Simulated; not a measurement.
Spin states of [GeI]+, started from a rough xTB geometry. Each multiplicity (1, 3) was relaxed separately, from its own r2SCANh/def2-TZVP with def2 ECPs geometry; that of the singlet:

```xyz
2

Ge     0.0368    -0.0685    -1.1948
I     -0.0368     0.0685     1.1948
```

Charge 1. Energies are electronic, without zero-point terms. Only these multiplicities were tried. The multiplicity alone is fixed; the spatial state is the one that the search reached.

Q: What spin state does frozen-core CCSD(T)/def2-TZVP with def2 ECPs (restricted for the singlet, unrestricted otherwise) prefer here?

A: Singlet < triplet. The singlet lies lowest; the triplet follows 61.2 kcal/mol above it.

| state | ΔE (kcal/mol) | <S²> of the reference | point group | bonding | Hessian |
|---|---|---|---|---|---|
| singlet | 0.0 | 0.00 | C∞v | same bonds | minimum |
| triplet | 61.2 | 2.03 | C∞v | same bonds | minimum |

- singlet: Distances (Å): Ge1–I2 2.398.
- triplet: Distances (Å): Ge1–I2 2.820.

Frozen orbitals beyond the core potentials: 13. Spin–orbit coupling is left out, which matters for heavy atoms.
